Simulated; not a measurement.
Basis sets compared for W(NH)2(OMe)2 (C₂H₈N₂O₂W). Total charge 0; singlet. Geometry r2SCAN-D4/def2-SVP. The program on 4 threads of Arm Neoverse V1 on a shared host; times are rough, and most runs start from earlier orbitals.

```xyz
15

C    -1.3126   -1.1388    2.4887
C     1.8754    1.8894   -1.4542
N    -1.5705    0.2674   -1.1110
N     0.5485   -1.6433   -0.7800
O    -0.5648   -0.3116    1.6408
O     1.1591    1.2560   -0.4302
W    -0.1177   -0.1204   -0.1883
H    -2.3047    0.1484   -1.8029
H     0.6037   -2.4728   -1.3642
H    -0.9975   -2.1936    2.3938
H    -2.3912   -1.0678    2.2596
H    -1.1550   -0.8181    3.5315
H     2.5258    1.1712   -1.9852
H     2.5094    2.6761   -1.0133
H     1.1920    2.3580   -2.1852
```

In the def2 sets W takes a core potential; there is no spin–orbit coupling. Another isomer (singlet) lies 0.80 eV lower at PBE0-D4/def2-TZVP; other spin states weren't run for this one.

```
           level  functions  energy (Eh)  HOMO (eV)  LUMO (eV)  wall time
 PBE-D4/def2-SVP        156    -407.5924      -5.61      -1.34        2 s
PBE0-D4/def2-SVP        156    -407.5282      -6.98      -0.59      2.8 s
```

Q: Estimate the rows for PBE-D4/def2-TZVP (with forces), PBE0-D4/def2-TZVP.

A: 
| level | functions | energy (Eh) | HOMO (eV) | LUMO (eV) | wall time |
| --- | --- | --- | --- | --- | --- |
| PBE-D4/def2-TZVP (with forces) | 274 | -408.0037 | -5.70 | -1.48 | 4.2 s |
| PBE0-D4/def2-TZVP | 274 | -407.9389 | -7.03 | -0.69 | 7 s |
